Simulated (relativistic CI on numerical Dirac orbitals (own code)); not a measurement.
# Es58+: q coefficients and field-shift factors

Method of calculation: Dirac-Coulomb-Breit CI, separate exchange-only KLI orbitals for each configuration, derivatives by finite differences, unscaled Slater integrals, QED left out (own radial code, finite nucleus).

CI space (outside the closed core [Ar] 3d10): 4s²4p⁶4d⁵, 4s²4p⁶4d⁴4f, 4s²4p⁴4d⁷, 4s4p⁶4d⁶, 4p⁶4d⁷, 4s²4p⁶4d⁴5s, 4s²4p⁶4d³5s², 4p⁶4d⁵5s². Levels of other configurations are missing.

With x = (α/α₀)² − 1 an excitation energy changes as ω = ω₀ + qx; K = 2q/ω₀ is the relative enhancement. Terms are leading LS components, so labels can repeat. The field-shift factor is F = δν/δ⟨r²⟩ for the transition from the lowest level.

Lowest level 4s²4p⁶4d⁵ ²D5/2.

```csv
Level,ω₀ (cm⁻¹),q (cm⁻¹),K,F (GHz/fm²)
4s²4p⁶4d⁵ ⁶S5/2,609264,701600,2.3,81.8
4s²4p⁶4d⁵ ⁴G7/2,666653,696600,2.09,81.8
4s²4p⁶4d⁵ ⁴D3/2,672653,700500,2.08,79.7
4s²4p⁶4d⁵ ²H11/2,680056,691500,2.03,85.1
4s²4p⁶4d⁵ ²G9/2,704898,697500,1.98,83.4
4s²4p⁶4d⁵ ²D5/2,721916,702100,1.95,81.9
4s²4p⁶4d⁵ ²F7/2,742066,699500,1.89,80.9
4s²4p⁶4d⁵ ²S1/2,743676,714200,1.92,80
4s²4p⁶4d⁵ ²D3/2,830703,714400,1.72,86.1
4s²4p⁶4d⁵ ⁶S5/2,1265693,1.399e+06,2.21,160
4s²4p⁶4d⁵ ⁴D7/2,1314078,1.4e+06,2.13,161
4s²4p⁶4d⁵ ⁴G11/2,1322703,1.394e+06,2.11,165
4s²4p⁶4d⁵ ⁴G9/2,1328987,1.396e+06,2.1,162
4s²4p⁶4d⁵ ⁴D1/2,1346798,1.404e+06,2.08,160
4s²4p⁶4d⁵ ⁴P3/2,1353149,1.403e+06,2.07,162
4s²4p⁶4d⁵ ²I13/2,1353378,1.39e+06,2.05,167
4s²4p⁶4d⁵ ²F5/2,1360699,1.4e+06,2.06,161
4s²4p⁶4d⁵ ²H9/2,1390197,1.399e+06,2.01,165
4s²4p⁶4d⁵ ²G7/2,1402450,1.398e+06,1.99,162
4s²4p⁶4d⁵ ⁴F5/2,1406436,1.402e+06,1.99,164
4s²4p⁶4d⁵ ²D3/2,1408136,1.399e+06,1.99,157
4s²4p⁶4d⁵ ⁴P1/2,1437408,1.403e+06,1.95,160
4s²4p⁶4d⁵ ²G7/2,1443231,1.4e+06,1.94,165
```

At this charge energies of transitions that change n are usually good to better than 1 %, and those within a shell (Δn = 0) to a few per cent.
